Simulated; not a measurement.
Nd4+, configuration [Xe] 4f1 6p1 (not the ground configuration). All-electron calculation, Dirac Kohn-Sham, LDA (Slater exchange, VWN5 correlation), spin-unpolarised, spherical densities, finite nucleus; open shells fill j = l - 1/2 first; Fermi nuclear charge, rms radius 4.9123 fm. Program: a radial shooting solver on a logarithmic mesh with Libxc functionals.

X-ray form factor f0, the Fourier transform of the density (f0(0) = 56):

| sin(theta)/lambda (1/angstrom) | f0 (electrons) |
|---|---|
| 0.05 | 55.238 |
| 0.1 | 53.217 |
| 0.15 | 50.487 |
| 0.2 | 47.498 |
| 0.25 | 44.492 |
| 0.3 | 41.595 |
| 0.4 | 36.437 |
| 0.5 | 32.264 |
| 0.6 | 28.858 |
| 0.8 | 23.481 |
| 1 | 19.645 |
| 1.25 | 16.523 |
| 1.5 | 14.301 |
| 2 | 10.510 |

The calculation behind this needed 0.16 s on one thread (processor not recorded).
